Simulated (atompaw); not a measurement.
Logarithmic derivatives: Zr, PAW (atompaw)

* Element: zirconium
* Generator: atompaw 4.2.0.5
* Type: PAW
* Functional: PBEsol
* Relativity: scalar-relativistic
* Frozen core: [Ar] 3d10 4s2
* Valence charge: 10
* Reference configuration: 4p6 4d2 5s0.5 5p0 (charge +1.5)
* Partial waves: 5s (bound): rc 2.75 bohr; 5s channel at -0.6 Ry: rc 2.75 bohr; 4p (bound): rc 1.85 bohr; 5p (bound, empty): rc 2.62 bohr; 4d (bound): rc 2.75 bohr; 4d channel at -0.35 Ry: rc 2.75 bohr
* Local potential: vpsmatchnc scheme with l = 3 at 1 Ry, radius 1.85 bohr
* Core correction: smooth core density matched at 2.50 bohr
* Augmentation charge: sinc compensation charge, radius 2.35 bohr; PAW radius 2.75 bohr; waves and projectors: custom rrkj gramschmidtortho

The phase is arctan(r·u′/u) with u = r·R(r), unwrapped; energies in Ry, scanned from -5 to 5 Ry. A pole is an energy at which the radial function vanishes at the test radius. The pseudo phase is shifted by a multiple of π to meet the all-electron one at the reference energy, and phase errors are pseudo minus all-electron; the curves can meet again beyond the range given. Levels narrower than the energy grid can be missing from the lists of poles.

```csv
channel,radius (bohr),reference energy (Ry),"poles, all-electron","poles, pseudo",unbroken range about the reference energy with phases within 0.05 rad,phase error 1 Ry above the reference energy (rad)
s,2.77,-0.95,"-4.73, 1.69","-1.18, 1.73",-1.1 to 5.0,+0.001
p,2.77,-0.65,"-3.04, 2.84","-3.04, 1.00",below -0.2,-0.208
d,2.77,-1.00,"-0.47, 4.93",-0.47,below 1.0,+0.002
```

Note: ghost states, extra bound levels that the all-electron valence spectrum of the same l lacks: s at -260.5 eV, s at -15.8 eV, d at -10.6 eV. A true bound ghost makes a file unfit for plane-wave use.

Phases in the d channel:

| E (Ry) | all-electron | pseudo |
| --- | --- | --- |
| -5.00 | 1.391 | 1.388 |
| -4.76 | 1.386 | 1.382 |
| -4.52 | 1.379 | 1.376 |
| -4.28 | 1.372 | 1.368 |
| -4.04 | 1.364 | 1.360 |
| -3.80 | 1.355 | 1.351 |
| -3.56 | 1.345 | 1.340 |
| -3.32 | 1.333 | 1.328 |
| -3.08 | 1.318 | 1.313 |
| -2.84 | 1.300 | 1.294 |
| -2.60 | 1.278 | 1.271 |
| -2.36 | 1.248 | 1.240 |
| -2.12 | 1.205 | 1.197 |
| -1.88 | 1.139 | 1.130 |
| -1.64 | 1.018 | 1.007 |
| -1.40 | 0.726 | 0.713 |
| -1.16 | -0.208 | -0.216 |
| -0.92 | -1.153 | -1.154 |
| -0.68 | -1.452 | -1.449 |
| -0.44 | -1.582 | -1.582 |
| -0.20 | -1.662 | -1.661 |
| 0.04 | -1.722 | -1.720 |
| 0.28 | -1.778 | -1.772 |
| 0.52 | -1.837 | -1.823 |
| 0.76 | -1.907 | -1.879 |
| 1.00 | -2.002 | -1.947 |
| 1.24 | -2.145 | -2.033 |
| 1.48 | -2.390 | -2.153 |
| 1.72 | -2.834 | -2.330 |
| 1.96 | -3.461 | -2.605 |
| 2.20 | -3.942 | -3.007 |
| 2.44 | -4.206 | -3.462 |
| 2.68 | -4.356 | -3.825 |
| 2.92 | -4.449 | -4.062 |
| 3.16 | -4.513 | -4.215 |
| 3.40 | -4.560 | -4.318 |
| 3.64 | -4.596 | -4.390 |
| 3.88 | -4.626 | -4.444 |
| 4.12 | -4.650 | -4.486 |
| 4.36 | -4.671 | -4.518 |
| 4.60 | -4.690 | -4.545 |
| 4.84 | -4.707 | -4.568 |

Time and hardware: the atompaw run behind this needed 3.8 s on one thread (processor not recorded).
